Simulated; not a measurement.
Two structures of CH7GaN2, closed shell, reached by relaxing down either side of one saddle point (PBE0-D4/def2-TZVP). Energies are electronic, without zero-point energy. Computed with an electronic-structure code (basis: def2-TZVPP and def2-QZVPP); correlated methods freeze the cores. Filled d shells of the heavier atoms are correlated. The def2 sets are not built for correlating such inner shells, so the correlated values are less sure here. Extrapolation: Hartree–Fock as exp(−7.88 √X), correlation as X^−2.97. First:

```xyz
11
angstrom
Ga 0.0995 -0.0540 -0.1438
N 1.8060 -0.6618 0.0627
N -0.5129 0.0200 -1.8584
H -0.0075 -0.3322 -2.6527
C -1.0018 0.4834 1.3821
H 2.4355 -0.8302 -0.7029
H 2.2974 -0.6157 0.9382
H -1.4721 0.2130 -2.0876
H -2.0510 0.5797 1.0994
H -0.6662 1.4460 1.7743
H -0.9268 -0.2482 2.1889
```

Second:

```tsv
atom	x (Å)	y (Å)	z (Å)
Ga1	-0.5843	0.1023	-0.3652
N2	1.4805	-0.5410	-0.4104
N3	-0.6311	-0.2435	-2.0721
H4	1.3555	-0.7143	-1.4141
C5	-0.9631	0.6083	1.4817
H6	2.2174	0.1391	-0.2703
H7	1.7445	-1.4009	0.0545
H8	-1.5182	-0.0694	-2.5373
H9	-1.9938	0.9478	1.5884
H10	-0.2985	1.4152	1.7977
H11	-0.8088	-0.2436	2.1474
```

(1) Which bonds change from the first to the second?

(2) Give the saddle point's structure and its height above each. (An estimate is asked for; the value comes from the calculation.)

No T1 diagnostic of these runs exceeds 0.018.

Results:

(1) CH₇GaN₂ ([CH3][Ga]([NH2])[NH2]) → CH₄GaN ([CH3][Ga][NH]) + NH₃ (still joined by a long Ga–N bond); bonds formed: N2–H4; bonds broken: N3–H4; bonds weakened to dative contacts: Ga1–N2.

(2) By the calculation: 51.15 kcal/mol above the first and 9.43 kcal/mol above the second (CCSD(T) at an estimated basis limit (MP2 extrapolated from triple and quadruple zeta, plus CCSD(T) − MP2 in triple zeta)).
```xyz
11
angstrom
Ga -0.4090 0.0880 -0.1776
N 1.4974 -0.5647 -0.4988
N -0.4319 -0.2695 -1.9051
H 0.8679 -0.5976 -1.5702
C -1.0260 0.6480 1.5786
H 2.2778 0.0784 -0.4654
H 1.8060 -1.4594 -0.1409
H -1.1653 -0.1898 -2.5932
H -2.0692 0.9630 1.5459
H -0.4183 1.4800 1.9391
H -0.9294 -0.1763 2.2877
```

Labels in which every atom is bracketed show which atoms are joined, not bond orders.

For scale, one of the runs: CCSD(T)/def2-TZVPP, 239 basis functions, launched by `dft run in.yaml --threads 4 --pin off --events-out ev --progress --plain --max-ram 9574MiB`. Hardware: 4 CPU threads of an Arm Neoverse V2, shared host. Wall time 2.2 min; peak host memory 4.7 GiB.
